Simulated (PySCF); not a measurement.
Isomers of C5H5FN2.

All values: PBE0/pcSseg-1 (PySCF) at GFN2-xTB geometries, gas phase, one conformer each.

Question: Rank by the lowest Hirshfeld charge on any atom, highest value first.
A. `Cc1nccnc1F`
B. `[CH2:1]=[CH:2][c:3]1[cH:4][n:5][c:6]([F:7])[nH:8]1` with C1–C2–C3–C4 180°
C. `c1c(cncc1N)F`
D. `[F:1][CH2:2][c:3]1[cH:4][cH:5][n:6][n:7][cH:8]1` with F1–C2–C3–C4 0°

Answer: D (-0.110 e), A (-0.160 e), C (-0.185 e), B (-0.223 e).

Question: Rank by LUMO energy, highest first.
A. `[F:1][CH2:2][c:3]1[cH:4][cH:5][n:6][n:7][cH:8]1` with F1–C2–C3–C4 0°
B. `c1ncc(F)cc1N`
C. `[F:1]/[CH:2]=[CH:3]\[c:4]1[cH:5][cH:6][n:7][nH:8]1` with C2–C3–C4–C5 180°
D. `[H]/[N:5]=[C:4]1/[C@@H:3]([C:2]#[N:1])[C@@H:7]([F:8])[CH2:6]1` with C2–C3–C4–N5 78°, C3–C4–C6–C7 -10°, C4–C6–C7–F8 129°, C2–C3–C7–C6 103°

Answer: B (-0.69 eV), C (-0.93 eV), D (-1.11 eV), A (-1.46 eV).

Question: Rank by the lowest IAO charge on any atom, highest value first.
A. `[H]/[N:5]=[C:4]1/[C@@H:3]([C:2]#[N:1])[C@@H:7]([F:8])[CH2:6]1` with C2–C3–C4–N5 78°, C3–C4–C6–C7 -10°, C4–C6–C7–F8 129°, C2–C3–C7–C6 103°
B. `[F:1]/[CH:2]=[CH:3]\[c:4]1[cH:5][cH:6][n:7][nH:8]1` with C2–C3–C4–C5 180°
C. `Nc1cncc(F)c1`
D. `CC1=NC=CN=C1F`
E. `[CH2:1]=[CH:2][n:3]1[cH:4][cH:5][c:6]([F:7])[n:8]1` with C1–C2–N3–C4 180°
F. `[F:1][CH2:2][c:3]1[cH:4][cH:5][n:6][n:7][cH:8]1` with F1–C2–C3–C4 0°

Answer: B (-0.274 e), F (-0.317 e), E (-0.336 e), A (-0.414 e), D (-0.438 e), C (-0.499 e).

All values together:

```csv
SMILES,μ (D),HOMO (eV),LUMO (eV),lowest IAO charge (e),highest IAO charge (e),lowest Hirshfeld charge (e),highest Hirshfeld charge (e)
F/C=C\c1ccn[nH]1,2.95,-6.63,-0.93,-0.274 (F),+0.307 (H),-0.151 (N),+0.142 (H)
Nc1cncc(F)c1,3.93,-6.43,-0.69,-0.499 (N),+0.279 (C),-0.185 (N),+0.138 (H)
[H]/N=C1\C[C@H](F)[C@@H]1C#N,5.52,-8.04,-1.11,-0.414 (N),+0.263 (H),-0.221 (N),+0.124 (H)
C=Cn1ccc(F)n1,3.40,-6.85,-0.82,-0.336 (C),+0.378 (C),-0.151 (N),+0.113 (C)
FCc1ccnnc1,3.24,-6.76,-1.46,-0.317 (F),+0.176 (H),-0.110 (N),+0.062 (H)
C=Cc1cnc(F)[nH]1,3.42,-6.39,-0.92,-0.350 (N),+0.477 (C),-0.223 (N),+0.180 (C)
Cc1nccnc1F,1.35,-7.74,-1.54,-0.438 (C),+0.376 (C),-0.160 (N),+0.141 (C)
```

Conformers: `[F:1]/[CH:2]=[CH:3]\[c:4]1[cH:5][cH:6][n:7][nH:8]1` with C2–C3–C4–C5 180°; `[H]/[N:5]=[C:4]1/[C@@H:3]([C:2]#[N:1])[C@@H:7]([F:8])[CH2:6]1` with C2–C3–C4–N5 78°, C3–C4–C6–C7 -10°, C4–C6–C7–F8 129°, C2–C3–C7–C6 103°; `[CH2:1]=[CH:2][n:3]1[cH:4][cH:5][c:6]([F:7])[n:8]1` with C1–C2–N3–C4 180°; `[F:1][CH2:2][c:3]1[cH:4][cH:5][n:6][n:7][cH:8]1` with F1–C2–C3–C4 0°; `[CH2:1]=[CH:2][c:3]1[cH:4][n:5][c:6]([F:7])[nH:8]1` with C1–C2–C3–C4 180°.

Run times: 7 timed runs behind this (PBE0/pcSseg-1 NMR shielding; inputs of 13 atoms) took 18 to 50 s of wall time each (median 31 s), on one thread of various Arm Neoverse and Intel Xeon processors (where recorded). Some hosts were shared with other jobs, which can slow a run.
